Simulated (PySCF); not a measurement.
Isomers of C2H12Si3, one GFN2-xTB conformer each. Single-point energies are computed at PBE0/pcSseg-1 (PySCF, gas phase, no added dispersion term), electronic only.

```csv
SMILES,GFN2-xTB relative energy (kJ/mol)
[SiH3]CC([SiH3])[SiH3],0.0
[SiH3]C[SiH2]C[SiH3],9.3
CC([SiH3])([SiH3])[SiH3],2.2
```

Conformers: `[SiH3:1][CH2:2][CH:3]([SiH3:4])[SiH3:5]` with Si1–C2–C3–Si4 72°; `[SiH3:1][CH2:2][SiH2:3][CH2:4][SiH3:5]` with Si1–C2–Si3–C4 -177°, C2–Si3–C4–Si5 51°.

Question: What does PBE0/pcSseg-1 give for the same structures?

Answer: 
```json
{"SMILES": "[SiH3]C[SiH2]C[SiH3]", "PBE0/pcSseg-1 E (Eh)": "-951.39691", "PBE0/pcSseg-1 (kJ/mol)": "0.0", "GFN2-xTB (kJ/mol)": "9.3", "point group": "C1"}
{"SMILES": "CC([SiH3])([SiH3])[SiH3]", "PBE0/pcSseg-1 E (Eh)": "-951.37640", "PBE0/pcSseg-1 (kJ/mol)": "53.8", "GFN2-xTB (kJ/mol)": "2.2", "point group": "C3v"}
{"SMILES": "[SiH3]CC([SiH3])[SiH3]", "PBE0/pcSseg-1 E (Eh)": "-951.36971", "PBE0/pcSseg-1 (kJ/mol)": "71.4", "GFN2-xTB (kJ/mol)": "0.0", "point group": "C1"}
```

GFN2-xTB puts [SiH3]CC([SiH3])[SiH3] lowest instead; measured from each level's own lowest isomer, the values differ by up to 71.4 kJ/mol ([SiH3]CC([SiH3])[SiH3]: 0.0 against 71.4). 

Question: Which frontier levels, dipoles and rotational constants go with these structures?

Answer: 
| SMILES | HOMO (eV, PBE0/pcSseg-1) | LUMO (eV) | dipole (D) | A, B, C (MHz) |
| --- | --- | --- | --- | --- |
| [SiH3]C[SiH2]C[SiH3] | -8.46 | 0.52 | 0.81 | 4838, 901.4, 802.7 |
| CC([SiH3])([SiH3])[SiH3] | -8.36 | 0.11 | 0.64 | 2093, 2091, 1512 |
| [SiH3]CC([SiH3])[SiH3] | -7.93 | 0.21 | 0.38 | 2918, 1344, 981.2 |

Timing: 3 timed runs behind this (PBE0/pcSseg-1 NMR shielding; inputs of 17 atoms) took 20 to 50 s of wall time each, on one thread of Arm Neoverse N1 or Arm Neoverse V1. The hosts were shared with other jobs.
